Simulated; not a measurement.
Ideal-gas functions of GeH6OSi, SMILES `[SiH3][O][GeH3]` at 500 K and 1 bar, from a frequency run at PBE0-D4/def2-TZVP.

Molar mass 122.74 g/mol, point group Cs (symmetry number 1), electronic degeneracy 1, moments of inertia 17.815, 242.731, 248.237 u Å². Harmonic wavenumbers (cm⁻¹, unscaled): 30, 50, 114, 522, 635, 642, 727, 739, 849, 872, 874, 950, 959, 989, 1042, 2157, 2159, 2189, 2201, 2206, 2238.

Use S(trans) = R[1.5 ln M + 2.5 ln T − 1.1517]; rotational temperatures θ = 24.2544 K / I; S(rot) = R[ln(√π/σ · √(T³/θAθBθC)) + 1.5]; for each mode x = 1.438777 ν̃/T, S = R[x/(eˣ − 1) − ln(1 − e⁻ˣ)] and H = RT x/(eˣ − 1); 1 cm⁻¹ = 0.0119627 kJ/mol; R = 8.31446 J/(mol·K).

By hand: the entropy, in J/(mol·K).

Translation 179.6. Rotation: θ = 1.3615, 0.0999, 0.0977 K, giving 112.7. Vibration, mode by mode: 28.68, 24.44, 17.62, 5.67, 4.37, 4.30, 3.54, 3.45, 2.69, 2.55, 2.54, 2.14, 2.09, 1.96, 1.73, 0.12, 0.12, 0.11, 0.11, 0.11, 0.10, in all 108.5. Electronic 0.0. Sum 400.8 J/(mol·K).

By hand: H − E and G − E in kJ/mol, counted from the electronic energy.

Zero-point energy ½ × 23144 × 0.0119627 = 138.4; thermal vibration 24.5; translation, rotation and pV give 4 RT = 16.6. H − E = 179.5 kJ/mol, and G − E = 179.5 − 500 × 400.8/1000 = -20.9 kJ/mol.

Vibration gives 27 % of the entropy, 70.7 J/(mol·K) of it from the modes under 150 cm⁻¹: soft modes count most, and the harmonic formula is weakest for them.

Wall times of runs on this molecule (9 atoms): PBE0-D4/def2-TZVP relaxation, 11 s; PBE0-D4/def2-TZVP vibrational analysis, 61 s. They ran on 2 threads (processor not recorded). The program was a development build.
